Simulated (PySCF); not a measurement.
B(Cl)2(Me)(OH2) (CH5BCl2O), SMILES ClB(C)Cl.O (of its parts, which are bonded in the computed structure), neutral, multiplicity 1. Atoms are numbered in the order given.

```xyz
10

B     -0.0857     0.3214     0.0000
Cl    -0.2414    -0.6874     1.5444
Cl    -0.2414    -0.6874    -1.5444
C     -0.8179     1.7163     0.0000
H     -0.5674     2.3090    -0.8946
H     -0.5674     2.3090     0.8946
H     -1.9089     1.5615     0.0000
O      1.5934     0.6252     0.0000
H      1.9204     0.1429    -0.7832
H      1.9204     0.1429     0.7832
```

Geometry: B3LYP-D3(BJ)/def2-SVP. The structure was generated by enumeration; whether it is a known compound was not checked.

Two levels are set side by side: PBE/pcSseg-1 (PySCF) and HF/pcSseg-1 (PySCF). GIAO shifts against BF3 (¹¹B), H2O (¹⁷O), HCl (³⁵Cl), TMS (¹H), TMS (¹³C) at the same level; non-relativistic, no solvent, atoms listed together averaged. Without spin–orbit terms, shifts of atoms bonded to Cl or Br come out too high at both levels. Differences are taken from unrounded values.

| quantity | PBE |
|---|---|
| δ(¹¹B) of B1 (ppm) | 9.4 |
| δ(³⁵Cl) of Cl2, Cl3 (ppm) | 145.6 |
| δ(¹³C) of C4 (ppm) | 13.9 |
| δ(¹⁷O) of O8 (ppm) | 138.5 |
| δ(¹H) of H9, H10 (ppm) | 4.13 |

Problem. These are the PBE values. What does HF give? (An estimate is asked for; the answer gives what the named calculation found.)

Solution. 
```tsv
quantity	HF	PBE minus HF
δ(¹¹B) of B1 (ppm)	7.6	1.8
δ(³⁵Cl) of Cl2, Cl3 (ppm)	74.3	71.3
δ(¹³C) of C4 (ppm)	14.3	-0.5
δ(¹⁷O) of O8 (ppm)	103.6	34.9
δ(¹H) of H9, H10 (ppm)	5.10	-0.96
```

Rough cost on one machine, each run with all the roots and properties that it gave: HF against PBE within a factor of 2.
